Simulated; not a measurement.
Computed with an electronic-structure code on PBE0-D4/def2-TZVP structures; ΔE is electronic, products minus reactants. CBS: MP2 limit from def2 TZ/QZ plus the TZ coupled-cluster correction, frozen cores. This one scheme is used for every species. DFT in def2-TZVPP. For Ge outer-core shells are correlated without core-valence functions, which leaves a few kJ/mol of doubt a bond. Scalar relativity is left out up to krypton. One conformer a species, not always the lowest.

Consider the ligand exchange at a Ge–O bond: `C[O][Ge]([CH3])([F])[SH]` + NH₃ → `[CH3][Ge]([NH2])([F])[SH]` + CH₃OH.

`C[O][Ge]([CH3])([F])[SH]`:

Z-matrix (Å, degrees):
```
C
O 1 1.413
H 1 1.092 2 107.7
H 1 1.095 2 111.4 3 -119.0
H 1 1.096 2 111.8 3 119.1
Ge 2 1.757 1 121.1 3 -170.2
F 6 1.744 2 106.7 1 -63.5
C 6 1.922 2 107.6 1 178.1
S 6 2.216 2 111.9 1 49.3
H 8 1.090 6 109.7 2 -69.6
H 8 1.090 6 108.9 2 50.0
H 8 1.089 6 109.6 2 170.2
H 9 1.344 6 91.5 2 -104.5
```

NH₃:

Z-matrix (Å, degrees):
```
N
H 1 1.013
H 1 1.013 2 107.1
H 1 1.013 2 107.1 3 -114.5
```

`[CH3][Ge]([NH2])([F])[SH]`:

Z-matrix (Å, degrees):
```
C
Ge 1 1.939
H 1 1.090 2 110.2
H 1 1.091 2 109.9 3 120.6
H 1 1.091 2 109.1 3 -120.1
N 2 1.814 1 120.7 3 63.9
F 2 1.743 1 104.4 3 178.5
S 2 2.206 1 112.7 3 -60.8
H 6 1.009 2 116.6 1 -69.9
H 6 1.009 2 116.2 1 63.6
H 8 1.343 2 93.7 1 -22.3
```

CH₃OH:

```xyz
6

C     0.307   -0.157    0.091
O    -0.687    0.842    0.084
H     1.098    0.184    0.759
H     0.745   -0.318   -0.902
H    -0.068   -1.116    0.468
H    -1.395    0.564   -0.501
```

```tsv
level	ΔE (kJ/mol)
r2SCAN-D4	37.4
ωB97X-V	35.8
```

Problem. What does CCSD(T)/CBS give? (An estimate is asked.)

Solution. Computed: +34.4 kJ/mol. The listed levels differ from it by 3.0, 1.4 kJ/mol.

Largest T1 diagnostic among the species: 0.012.

The D4 term adds +3.4 kJ/mol with B3LYP and +2.1 kJ/mol with PBE0; it sums over pairs of atoms, weighted by their polarisabilities, and B3LYP, whose exchange is more repulsive, gets the larger term. In def2-TZVPP, CCSD(T) changes the Hartree–Fock value by +4.6 kJ/mol (the triples alone add +1.7 kJ/mol) and MP2 changes it by +5.0 kJ/mol.

B3LYP here is the variant with VWN-RPA as its local correlation; programs differ in this.

CCSD(T)/CBS has its own doubt, a few kJ/mol and more with outer-core shells, so smaller differences from it don't rank the levels.

Wall-clock times of runs on species here (4 to 13 atoms): PBE0-D4/def2-TZVPP single point (4 runs), 0.46 to 13 s each on 2 threads, plus one NVIDIA H100 GPU for one of the runs; r2SCAN-D4/def2-TZVPP single point (4 runs), 1.4 to 14 s each on 2 threads, plus one NVIDIA H100 GPU for one of the runs; wB97X-V/def2-TZVPP single point (4 runs), 1.9 to 14 s each on 2 threads, plus one NVIDIA H100 GPU for one of the runs; PBE0-D4/def2-TZVP vibrational analysis (2 runs), 7.5 to 29 s each on 2 threads. The processor was AMD EPYC 7R13 (where recorded). Some hosts and some GPUs were shared with other jobs. The program was a development build.
